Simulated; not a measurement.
The numbers below are computed, except where a source is named.
All-electron atom: Sg III in [Rn] 5f14 6d3 7s1.

Code: a radial shooting solver on a logarithmic mesh with Libxc functionals. Model: scalar-relativistic Kohn-Sham, SCAN, spin-polarised, spherical densities, finite nucleus; open shells are filled with parallel spins first (spin-orbit coupling, left out, can overturn this in heavy ions); meta-GGA in the generalised Kohn-Sham scheme; Fermi nuclear charge, rms radius 5.97 fm (estimated from 0.836 A^(1/3) + 0.57 fm).

Energy parts (hartree):
total: -40459.5634
kinetic: 51261.5270
electron-nucleus: -105712.1823
Hartree: 14606.0581
exchange-correlation: -614.9663

Orbitals (lengths in bohr, moments of r in powers of bohr; r(max) is where P^2 peaks):
orbital  occ.  eigenvalue (hartree)   <1/r>       <r^4>      <r^2>    r(max)
1s up       1             -6096.038   163.2   8.801e-08  0.0001702  0.006074
1s down     1             -6096.037   163.2   8.801e-08  0.0001702  0.006074
2s up       1             -1210.466   38.59  0.00001111   0.002490   0.03811
2s down     1             -1210.464   38.59  0.00001111   0.002490   0.03811
2p up       3             -943.4244   29.10  0.00001217   0.002455   0.03431
2p down     3             -943.4220   29.10  0.00001217   0.002455   0.03431
3s up       1             -320.2620   13.94   0.0003919    0.01607    0.1093
3s down     1             -320.2614   13.94   0.0003919    0.01607    0.1093
3p up       3             -248.1758   11.36   0.0005379    0.01852    0.1160
3p down     3             -248.1749   11.36   0.0005379    0.01852    0.1160
3d up       5             -198.9772   10.31   0.0004282    0.01571   0.09583
3d down     5             -198.9753   10.31   0.0004282    0.01571   0.09583
4s up       1             -89.18858   6.103    0.007423    0.07221    0.2424
4s down     1             -89.18555   6.103    0.007423    0.07221    0.2424
4p up       3             -65.75554   5.121     0.01134    0.08853    0.2664
4p down     3             -65.75322   5.121     0.01134    0.08853    0.2664
4d up       5             -46.91995   4.599     0.01387    0.09563    0.2690
4d down     5             -46.91691   4.599     0.01387    0.09563    0.2690
4f up       7             -28.68124   4.248     0.01327    0.08827    0.2285
4f down     7             -28.67804   4.248     0.01326    0.08827    0.2285
5s up       1             -22.15708   2.851      0.1142     0.2870    0.4878
5s down     1             -22.15010   2.850      0.1143     0.2871    0.4878
5p up       3             -14.53582   2.387      0.1990     0.3757    0.5521
5p down     3             -14.53170   2.387      0.1990     0.3758    0.5522
5d up       5              -7.86536   2.026      0.3620     0.4941    0.6097
5d down     5              -7.86117   2.027      0.3608     0.4935    0.6099
5f up       7              -1.77278   1.520       1.459     0.8850    0.7020
5f down     7              -1.75607   1.529       1.378     0.8679    0.7011
6s up       1              -3.98029   1.233       2.481      1.320     1.003
6s down     1              -3.94811   1.239       2.442      1.310     1.001
6p up       3              -2.16765  0.9405       6.646      2.118     1.222
6p down     3              -2.11226  0.9501       6.307      2.073     1.216
6d up       3              -0.78679  0.6150       37.78      4.814     1.690
7s up       1              -0.84560  0.4777       85.10      7.729     2.386

The highest occupied level is 6d up at -21.410 eV. Spin moment in Bohr magnetons: 4. The spin density at the nucleus is 919.1 e/bohr^3 (1s 2.2, 2s 0.0, 3s 2.7, 4s 8.1, 5s 9.8, 6s -83.5, 7s 979.9).

Empty levels of this run are not shown, since the potential may be unsettled where no density lies.

Time and hardware: the calculation behind this took 0.41 s (wall time) on one thread (processor not recorded).
